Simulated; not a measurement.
Family: bare boron clusters. Isolated molecules, 0 K electronic values unless said otherwise. Each species was relaxed from one start; no search for lower structures was made at this level. Multiplicities of some members were assumed. Strings in code marks are SMILES.

Level of theory: B3LYP-D3(BJ)/def2-SVPD // PBE0-D3(BJ)/def2-SVP. All candidates: neutral, multiplicity 1. B3LYP has the VWN-RPA correlation part, as in Gaussian.

| Item | Value |
|---|---|
| HOMO–LUMO gap | 2.40 eV |
| vertical ionisation energy (Delta-SCF) | 7.36 eV |
| vertical electron affinity (Delta-SCF) | 2.12 eV |

Question: Name which member has these values.
(A) B24 double ring
(B) B20 double ring
(C) B36 (hexagon with a central hole)
(D) B12 (quasi-planar)

Answer: B, B20 double ring. The others give B12 (quasi-planar): 3.56 eV, 8.78 eV, 1.94 eV; B24 double ring: 1.93 eV, 7.23 eV, 2.69 eV; B36 (hexagon with a central hole): 1.93 eV, 7.02 eV, 2.84 eV
